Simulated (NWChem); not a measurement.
```
            SMILES          formula  geometry optimised at
-  ---------------  ---------------  ---------------------
A          Br[SiH]   SiHBr, singlet    PBE-D3(BJ)/def2-SVP
B  C1=NC=N[SiH2]O1        C2H4N2OSi    PBE-D3(BJ)/def2-SVP
C          O[Si]Br  SiHOBr, singlet    PBE-D3(BJ)/def2-SVP
D           CC(C)F            C3H7F          PBE0/def2-SVP
```

Task: Rank by solvation free energy in water, lowest first, as NWChem gives it at PBE/def2-SVP with SMD on gas-phase geometries. Flexible species stand in one conformer each, which need not be the lowest.

Result: C (-5.7 kcal/mol), B (-3.5 kcal/mol), A (-1.0 kcal/mol), D (0.4 kcal/mol)
